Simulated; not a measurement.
Sm3+, 59 electrons, occupied as [Xe] 4f5. Method: Dirac Kohn-Sham, PBE, spin-unpolarised, spherical densities, finite nucleus; open shells fill j = l - 1/2 first; Fermi nuclear charge, rms radius 5.0819 fm; computed with a radial shooting solver on a logarithmic mesh with Libxc functionals.

Unscreened Slater integrals over Kohn-Sham orbitals (eV). Large and small components are both included. Empty in this configuration: 4f7/2.

integral,value
"F0(4f5/2,4f5/2)",28.045
"F2(4f5/2,4f5/2)",13.156
"F4(4f5/2,4f5/2)",8.2185
"F0(4f5/2,5p3/2)",18.133
"F2(4f5/2,5p3/2)",6.3958
"G2(4f5/2,5p3/2)",3.4081
"G4(4f5/2,5p3/2)",2.6263
"F0(4f5/2,5p1/2)",18.893
"G2(4f5/2,5p1/2)",3.8766
"F0(4f5/2,5s1/2)",20.430
"G3(4f5/2,5s1/2)",4.0495
"F0(4f5/2,4f7/2)",27.892
"F2(4f5/2,4f7/2)",13.078
"F4(4f5/2,4f7/2)",8.1682
"G2(4f5/2,4f7/2)",13.053
"G4(4f5/2,4f7/2)",8.1534
"G6(4f5/2,4f7/2)",5.8553
"F0(5p3/2,5p3/2)",15.216
"F2(5p3/2,5p3/2)",8.2393
"F0(5p3/2,5p1/2)",15.593
"G2(5p3/2,5p1/2)",8.3692
"F0(5p3/2,5s1/2)",16.304
"G1(5p3/2,5s1/2)",10.817
"F0(5p3/2,4f7/2)",18.092
"F2(5p3/2,4f7/2)",6.4330
"G2(5p3/2,4f7/2)",3.4702
"G4(5p3/2,4f7/2)",2.6668
"F0(5p1/2,5p1/2)",16.011
"F0(5p1/2,5s1/2)",16.802
"G1(5p1/2,5s1/2)",11.540
"F0(5p1/2,4f7/2)",18.847
"G4(5p1/2,4f7/2)",2.9948
"F0(5s1/2,5s1/2)",17.752
"F0(5s1/2,4f7/2)",20.373
"G3(5s1/2,4f7/2)",4.1003
"F0(4f7/2,4f7/2)",27.740
"F2(4f7/2,4f7/2)",13.002
"F4(4f7/2,4f7/2)",8.1195
"F6(4f7/2,4f7/2)",5.8304

Cost: the run behind this took 0.2 s on one thread of Arm Neoverse N1. The host was shared, so the time is rough.
